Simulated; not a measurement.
All-electron atom: La LIV in [He] 2s2 (the NIST ground configuration). All-electron calculation, scalar-relativistic Kohn-Sham, TASK exchange with Perdew-Wang LDA correlation, spin-polarised, spherical densities, finite nucleus; meta-GGA in the generalised Kohn-Sham scheme; Fermi nuclear charge, rms radius 4.855 fm. Program: a radial shooting solver on a logarithmic mesh with Libxc functionals.

Local quantities along the radius. ELF = 1/(1 + alpha^2) is the electron localisation function; alpha = (tau - tau_W)/tau_unif compares the Pauli kinetic energy density with that of the uniform gas (summed over spins); 4 pi r^2 rho is in e/bohr; r v_xc is r times the local exchange-correlation potential of spin up (hartree bohr, multiplicative part alone). tau is taken from the large components.

r (bohr),ELF,alpha,4 pi r^2 rho,r v_xc
0.001417,1.000,0.0001243,4.616,-0.2670
0.001717,1.000,0.0001478,6.323,-0.2767
0.002081,1.000,0.0001800,8.599,-0.2913
0.002501,1.000,0.0002230,11.45,-0.3098
0.00303,1.000,0.0002870,15.27,-0.3341
0.003672,1.000,0.0003820,20.11,-0.3636
0.004413,1.000,0.0005202,25.79,-0.3967
0.005348,1.000,0.0007472,32.83,-0.4364
0.006479,1.000,0.001124,40.82,-0.4806
0.007788,1.000,0.001744,48.99,-0.5263
0.009437,1.000,0.002919,57.31,-0.5746
0.01143,1.000,0.005224,64.31,-0.6176
0.01374,1.000,0.009815,68.48,-0.6397
0.01665,1.000,0.02072,68.83,-0.6069
0.02018,0.998,0.04875,64.18,-0.4555
0.02426,0.985,0.1245,55.17,-0.3493
0.02939,0.877,0.3742,42.65,-1.085
0.03561,0.409,1.203,30.04,-0.2775
0.0428,0.091,3.163,21.16,-0.004157
0.05186,0.053,4.233,17.44,-0.3006
0.06284,0.200,2.002,18.80,-0.7161
0.07614,0.778,0.5335,21.77,-0.5694
0.09153,0.982,0.1343,22.23,-0.9894
0.1109,0.999,0.03170,18.35,-1.463
0.1344,1.000,0.007748,11.62,-1.270
0.1615,1.000,0.002038,5.623,-0.4603
0.1957,1.000,0.0004994,1.855,1.133
0.2371,1.000,0.0001153,0.4010,2.207
0.285,1.000,0.00002474,0.05764,1.341
0.3454,1.000,4.036e-06,0.004224,0.2043

On this mesh the ELF has minima near r = 0.052 bohr, which separate the shells.

Timing: the calculation behind this took 0.07 s (wall time) on one thread of Arm Neoverse V2. The host was shared, so the time is rough.
